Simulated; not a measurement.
Input (wB97X-V/def2-TZVPD):

Input:
```yaml
crystal:
  periodic: [false, false, false]
  atoms:
    - {symbol: Al, position_ang: [-0.00000000, -0.00000000, -0.11870982]}
    - {symbol: H, position_ang: [0.00000000, 0.00000000, 1.54322771]}
basis:
  gaussian:
    orbitals: def2-TZVPD
hamiltonian:
  xc: {name: wB97X-V}
total_charge: 1
magnetization: {spin_polarized: true, initial_magnetization: 1}
```

End of the output:

```
WARN dft: RAYON_NUM_THREADS=1 ignored (pool sized by the plan → 1); use --threads N
Functional definition: wB97X-V
integrals: 0.01 GiB planned
324 factors; their error is unknown
integrals: 0.05 GiB planned
117 factors; integrals over basis functions are off by at most 5.7e-5 eV
mean field: 0.18 GiB planned
mean field evaluation 1: about -6601.7585 eV, gradient 7.2e0 eV
mean field evaluation 2: about -6602.3221 eV, gradient 1.8e0 eV
mean field evaluation 4: about -6602.3624 eV, gradient 2.2e-1 eV
mean field evaluation 8: about -6602.3712 eV, gradient 1.1e-2 eV
mean field -6602.37124453 eV, -242.6326679885 hartree, gradient 5.1e-5 eV, S^2 0.760932; 0 other end points of the search recorded, 0 dependent functions left out
reference -6602.37124462 eV, -242.6326679918 hartree; 7, 6 occupied and 45, 46 virtual orbitals, 324 factors
Total energy: -6602.37124462 eV, -242.6326679918 hartree
```
